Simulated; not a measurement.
The numbers below are computed, except where a source is named.
Spin polarisation of the 3s1 shell in Al2+. Start: [Ne] 3s(up 0.5, down 0.5); electrons of 3s are moved from spin down to spin up, other shells keep equal spins. Code: a radial shooting solver on a logarithmic mesh with Libxc functionals. Model: non-relativistic Kohn-Sham, BLYP, spin-polarised, spherical densities, point nucleus. Estimate the energy gained and the exchange splitting at a moment of 0.75 Bohr magnetons.

Answer. At moment 0.75 the spin-polarisation energy is -0.204 eV and the 3s exchange splitting 1.044 eV, that is 1.392 eV per Bohr magneton; E = -I m^2/4 would give I = 1.453 eV.

Two timed runs behind this took 0.08 s of wall time each, on one thread (processor not recorded).
